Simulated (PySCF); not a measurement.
PySCF input:

```python
from pyscf import gto, scf, dft

mol = gto.M(
    atom='''
    C     1.49283847    0.11803120    0.55134312
    C     1.16184014    0.76198898   -0.60934125
    O    -0.14198325    0.55123844   -0.92403923
    C    -0.68484165   -0.25804537    0.06303390
    C     0.33068342   -0.53717572    0.99505878
    C    -2.00189838   -0.62259058   -0.01985084
    H     2.46199795    0.12242251    1.02121487
    H     1.72123633    1.37892661   -1.29021849
    H     0.21271719   -1.14361675    1.87678564
    H    -2.61878457   -0.28921796   -0.83986148
    H    -2.43303289   -1.25167297    0.74293099
    ''',
    basis='def2-tzvpd',
    charge=0,
    spin=1,
    verbose=4,
)

mf = dft.UKS(mol, xc='tpssh').density_fit(auxbasis='def2-universal-jkfit')
mf.grids.level = 3
mf.conv_tol = 1e-9
mf.max_cycle = 100
mf.max_memory = 1500
mf.kernel()
if not mf.converged:
    mf = mf.newton()
    mf.kernel(mf.make_rdm1())
for _ in range(2):
    mo, _, stable, _ = mf.stability(return_status=True)
    if stable:
        break
    mf.kernel(mf.make_rdm1(mo, mf.mo_occ))
mf.analyze()
```

Q: What final total energy does it print?

A: -268.82099 Eh (TPSSh/def2-TZVPD).
